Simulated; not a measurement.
Values are calculated unless marked as measured or tabulated.
Exchange energies: the exact (Fock) value of the Kohn-Sham orbitals and density-functional approximations, in hartree. Species: O7+ 1s1; B2+ [He] 2s1. Level of theory: non-relativistic Kohn-Sham, r2SCAN, spin-polarised, spherical densities, point nucleus; meta-GGA in the generalised Kohn-Sham scheme (a radial shooting solver on a logarithmic mesh with Libxc functionals). Every spin shell is full or empty, so the densities are truly spherical. Functionals are evaluated on that one density, not self-consistently.

| functional | O7+ | B2+ |
|---|---|---|
| exact | -2.49803 | -3.22623 |
| LDA | -2.1429 | -2.7941 |
| B88 | -2.4767 | -3.2156 |
| PBE | -2.4463 | -3.1838 |
| PW91 | -2.4537 | -3.1941 |
| AM05 | -2.2230 | -2.8894 |
| SOGGA | -2.3346 | -3.0388 |
| G96 | -2.4882 | -3.2219 |
| revTPSS | -2.4983 | -3.2338 |
| SCAN | -2.4983 | -3.2242 |
| Tao-Mo | -2.4985 | -3.2420 |

Cost: of two timed runs behind this, the shorter needed 0.04 s of wall time and the longer 0.08 s, on one thread (processor not recorded).
